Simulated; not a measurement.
Cu2+, configuration [Ne] 3s1.75 3p6 3d9 4s0.25 (fractional occupations, a model configuration). Calculated with a radial shooting solver on a logarithmic mesh with Libxc functionals: Dirac Kohn-Sham, LDA (Slater exchange, Perdew-Wang correlation), spin-unpolarised, spherical densities, finite nucleus; open shells are shared between the two j in proportion to 2j + 1; Fermi nuclear charge, rms radius 3.8823 fm.

Unscreened Slater integrals over Kohn-Sham orbitals (cm^-1). Large and small components are both included. Empty in this configuration: 4p1/2.

\begin{tabular}{lr}
integral & value \\ \hline
F0(4s1/2,4s1/2) & 88496 \\
F0(4s1/2,3d5/2) & 111100 \\
G2(4s1/2,3d5/2) & 13592 \\
F0(4s1/2,3d3/2) & 111180 \\
G2(4s1/2,3d3/2) & 13422 \\
F0(4s1/2,3p3/2) & 113460 \\
G1(4s1/2,3p3/2) & 7289.3 \\
F0(4s1/2,4p1/2) & 80207 \\
G1(4s1/2,4p1/2) & 53089 \\
F0(3d5/2,3d5/2) & 225510 \\
F2(3d5/2,3d5/2) & 102890 \\
F4(3d5/2,3d5/2) & 63731 \\
F0(3d5/2,3d3/2) & 226220 \\
F2(3d5/2,3d3/2) & 103220 \\
G2(3d5/2,3d3/2) & 103120 \\
G4(3d5/2,3d3/2) & 63874 \\
F0(3d5/2,3p3/2) & 243290 \\
F2(3d5/2,3p3/2) & 113720 \\
G1(3d5/2,3p3/2) & 140470 \\
G3(3d5/2,3p3/2) & 84955 \\
F0(3d5/2,4p1/2) & 95054 \\
G3(3d5/2,4p1/2) & 7827.2 \\
F0(3d3/2,3d3/2) & 226940 \\
F2(3d3/2,3d3/2) & 103560 \\
F0(3d3/2,3p3/2) & 244110 \\
F2(3d3/2,3p3/2) & 114130 \\
G1(3d3/2,3p3/2) & 140880 \\
G3(3d3/2,3p3/2) & 85219 \\
F0(3d3/2,4p1/2) & 95113 \\
G1(3d3/2,4p1/2) & 9351.2 \\
F0(3p3/2,3p3/2) & 265820 \\
F2(3p3/2,3p3/2) & 132350 \\
F0(3p3/2,4p1/2) & 96607 \\
G2(3p3/2,4p1/2) & 4932.1 \\
F0(4p1/2,4p1/2) & 74114 \\
\end{tabular}

Cost: the calculation behind this took 0.09 s (wall time) on one thread of Arm Neoverse V2. The host was shared, so the time is rough.
